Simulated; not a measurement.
A set of 12 reactions (ligand exchange), with CCSD(T)/CBS values in kJ/mol:

| reaction | ΔE |
| --- | --- |
| `FB(F)[Si](F)(F)F` + NH₃ → `NB(F)F` + `F[SiH](F)F` | -148.0 |
| `CSC#[C][AlH2]` + `O[Si](O)(O)O` → `O[Si](O)(O)[O][AlH2]` + `C#CSC` | -87.4 |
| `C=[CH][Al]([F])[F]` + CH₃OH → `C[O][Al]([F])[F]` + `C=C` | -114.2 |
| `CB(N)O` + CH₃SH → `CSB(C)O` + NH₃ | 32.5 |
| `[F][Zn][Cl]` + CH₃OH → `C[O][Zn][Cl]` + H–F | 37.1 |
| `[AlH2][SiH2]S` + H–F → `F[SiH2][AlH2]` + H₂S | -57.0 |
| `BS[SiH2][SiH2]C` + `C[SeH]` → `C[SiH2][Se]C` + `BS[SiH3]` | -62.2 |
| `[OH][Nb](=[S])([Cl])[Cl]` + HCl → `[S]=[Nb]([Cl])([Cl])[Cl]` + H₂O | -20.1 |
| `F[CH]([AlH2])[SiH3]` + `[SiH3]N[SiH3]` → `[AlH2][N]([SiH3])[SiH3]` + `FC[SiH3]` | -119.7 |
| `O[SiH]([SiH3])S` + `[OH][Sn][F]` → `[F][Sn][O][SiH3]` + `O[SiH2]S` | -118.5 |
| `BC[SiH](F)Cl` + `N=C(O)[SiH3]` → `B/N=C(/O)[SiH3]` + `C[SiH](F)Cl` | -92.6 |
| `C#C[SiH](F)CF` + H–F → `C#C[SiH](F)F` + `CF` | -169.4 |

Calculated with an electronic-structure code (gas phase, PBE0-D4/def2-TZVP geometries, no zero-point term in ΔE). CCSD(T)/CBS adds triple-zeta CCSD(T) − MP2 to the extrapolated MP2 energy (def2 sets, frozen cores). This one scheme is used for every species. DFT in def2-TZVPP. B3LYP here is the variant with VWN-RPA as its local correlation; programs differ in this. def2 core potentials past Kr. For Nb, Se, Sn outer-core shells are correlated without core-valence functions, which leaves a few kJ/mol of doubt a bond. Scalar relativity is left out up to krypton. One conformer a species, not always the lowest.

Task: Give the mean, mean absolute and largest difference (level minus CCSD(T)/CBS, kJ/mol) for: PBE-D4, r2SCAN-D4, PBE0-D4, B3LYP-D4, ωB97M-V, PBE, PBE0, HF/def2-TZVPP, MP2/def2-TZVPP, CCSD(T)/def2-TZVPP, HF/def2-QZVPP, SCS-MP2/def2-QZVPP, HF/CBS(def2), CCSD/CBS(def2). (Best estimate.)

Result: Computed: 
```
             level  mean  mean absolute  largest
            PBE-D4   8.3           11.7     28.5
         r2SCAN-D4   1.1            4.3    -11.1
           PBE0-D4   5.6            7.1     18.2
          B3LYP-D4   0.0            4.1    -14.6
           ωB97M-V   1.0            3.2      9.7
               PBE   8.1           10.8     27.4
              PBE0   5.5            7.0     17.0
     HF/def2-TZVPP  -6.5           15.1    -31.4
    MP2/def2-TZVPP  -4.6            5.3    -11.9
CCSD(T)/def2-TZVPP  -0.3            2.2      4.5
     HF/def2-QZVPP  -7.3           16.3    -32.9
SCS-MP2/def2-QZVPP  -4.9            5.3    -14.1
      HF/CBS(def2)  -7.4           16.5    -33.1
    CCSD/CBS(def2)  -0.7            2.9      4.6
```

The largest T1 diagnostic in the set is 0.022, for `[OH][Nb](=[S])([Cl])[Cl]` (customary mark 0.02).

CCSD(T)/CBS is a level of theory with its own doubt, and the functionals carry their triple-zeta basis error, so these figures describe this set and don't rank the functionals.

Wall-clock times of runs on species here (2 to 14 atoms): PBE-D4/def2-TZVPP single point (44 runs), 0.2 to 12 s each on 2 to 4 threads; B3LYP-D4/def2-TZVPP single point (44 runs), 0.25 to 15 s each on 2 to 4 threads; B97M-V/def2-TZVPP single point (42 runs), 0.45 to 15 s each on 2 to 4 threads; CCSD(T)/def2-QZVPP single point (14 runs), 0.75 to 87 s each on 2 to 4 threads, plus one NVIDIA H100 GPU for 5 of the runs; PBE0-D4/def2-TZVP relaxation (44 runs), 0.6 s to 3.8 min each on 2 to 4 threads; PBE0-D4/def2-TZVP vibrational analysis (41 runs), 0.8 s to 6 min each on 2 to 4 threads. They ran on various AMD EPYC, Arm Neoverse and Intel Xeon processors (where recorded). Some hosts and some GPUs were shared, so the times are rough. The program was a development build.
